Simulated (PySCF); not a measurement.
Se (SMILES [Se]), triplet; MN15/6-31G** (PySCF).

This input is right and runs as meant.

The PySCF input:
```python
from pyscf import gto, scf, dft

mol = gto.Mole()
mol.atom = '''
    Se    0.000000    0.000000    0.000000
'''
mol.basis = '6-31g**'
mol.charge = 0
mol.spin = 2
mol.verbose = 4
mol.build()

mf = dft.UKS(mol)
mf.xc = 'mn15'
mf.kernel()
```

It converges to -2401.51601 Eh.

Edit:
```diff
 mf.xc = 'mn15'
+mf.disp = 'd3-bj'
 mf.kernel()
```

### Question
What does the program do after this edit?

### Answer
The dispersion key is misspelt. The program stops before any SCF cycle: `ValueError: Unknown dispersion version d3-bj.`.

Edit:
```diff
 mf.xc = 'mn15'
+mf.max_cycle = 4
 mf.kernel()
```

### Question
What does the program do after this edit?

### Answer
max_cycle is too small for the SCF. The run doesn't converge: `SCF not converged.`.

Edit:
```diff
 mf.xc = 'mn15'
-mf.kernel()
+mf.kernel
+print('E =', mf.e_tot)
```

### Question
What happens when this is run?

### Answer
mf.kernel was named but not called. No SCF is run; the script ends without an error and prints an energy of 0.

Edit:
```diff
 mf = dft.UKS(mol)
-mf.xc = 'mn15'
+mf.func = 'mn15'
 mf.kernel()
```

### Question
What happens when this is run?

### Answer
The functional was set on a name that is no attribute, so the default LDA ran. The run doesn't converge: `SCF not converged.`.
